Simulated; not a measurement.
Reactions of CH10AlNSi2 (`C[SiH]([AlH2])N[SiH3]`).

Calculated with an electronic-structure code (gas phase, PBE0-D4/def2-TZVP geometries, no zero-point term in ΔE). CCSD(T)/CBS adds triple-zeta CCSD(T) − MP2 to the extrapolated MP2 energy (def2 sets, frozen cores). This one scheme is used for every species. Functionals use def2-TZVPP. Elements past krypton have def2 core potentials. For Ge, In outer-core shells are correlated without core-valence functions, which leaves a few kJ/mol of doubt a bond. Scalar relativity is left out up to krypton. Each species was taken in one conformer, which may not be the lowest. Close contacts that the SMILES don't draw, and that count in the energies: H···Al 2.00 Å in `C[SiH]([AlH2])N[SiH3]`; S···Al 2.54 Å in `[AlH2][O]CS`; Al···F 2.01 Å in `CB(F)[NH][AlH2]`.

```tsv
reaction	CCSD(T)/CBS(def2) (kJ/mol)
`C[SiH]([AlH2])N[SiH3]` + `FCOCS` → `C[SiH](F)N[SiH3]` + `[AlH2][CH2]OCS`	-196
`C[SiH]([AlH2])N[SiH3]` + `C1O[SiH2][SiH2]1` → `[SiH3][SiH]1CO[SiH2]1` + `C[SiH](N)[AlH2]`	65
`C[SiH]([AlH2])N[SiH3]` + `O=C(S)O[SiH3]` → `C[SiH]([AlH2])O[SiH3]` + `O=C(S)N[SiH3]`	-47
`C[SiH]([AlH2])N[SiH3]` + `N[SiH2]S` → `N[SiH2][S][AlH2]` + `C[SiH2]N[SiH3]`	?
`C[SiH]([AlH2])N[SiH3]` + `[NH2][AlH2]` → `C[SiH](N)[AlH2]` + `[AlH2][NH][SiH3]`	23
`C[SiH]([AlH2])N[SiH3]` + `OCS` → `[AlH2][O]CS` + `C[SiH2]N[SiH3]`	?
`C[SiH]([AlH2])N[SiH3]` + `CB(N)F` → `C[SiH2]N[SiH3]` + `CB(F)[NH][AlH2]`	-90
`C[SiH]([AlH2])N[SiH3]` + `N[SiH](N)Cl` → `C[SiH]([AlH2])Cl` + `N[SiH](N)N[SiH3]`	8
`C[SiH]([AlH2])N[SiH3]` + `[OH][In]([Cl])[O][SiH3]` → `[SiH3][O][In]([Cl])[O][SiH3]` + `C[SiH](N)[AlH2]`	-26
`C[SiH]([AlH2])N[SiH3]` + `[NH2][Ge][OH]` → `[NH2][Ge][O][SiH3]` + `C[SiH](N)[AlH2]`	?
```

Fill in the missing values. (An estimate is asked.)

Computed: `C[SiH]([AlH2])N[SiH3]` + `N[SiH2]S` → `N[SiH2][S][AlH2]` + `C[SiH2]N[SiH3]`: -127.1 kJ/mol; `C[SiH]([AlH2])N[SiH3]` + `OCS` → `[AlH2][O]CS` + `C[SiH2]N[SiH3]`: -160.1 kJ/mol; `C[SiH]([AlH2])N[SiH3]` + `[NH2][Ge][OH]` → `[NH2][Ge][O][SiH3]` + `C[SiH](N)[AlH2]`: -31.4 kJ/mol.

Largest T1 diagnostic: 0.015, for `O=C(S)O[SiH3]`.

Wall-clock times of runs on species here (6 to 15 atoms): PBE0-D4/def2-TZVPP single point (26 runs), 1.1 to 18 s each on 2 to 4 threads, plus one NVIDIA H100 GPU for one of the runs; PBE0-D4/def2-TZVP vibrational analysis (17 runs), 29 s to 4.5 min each on 2 to 4 threads. They ran on various AMD EPYC, Arm Neoverse and Intel Xeon processors (where recorded). Some hosts and some GPUs were shared with other jobs. The program was a development build.
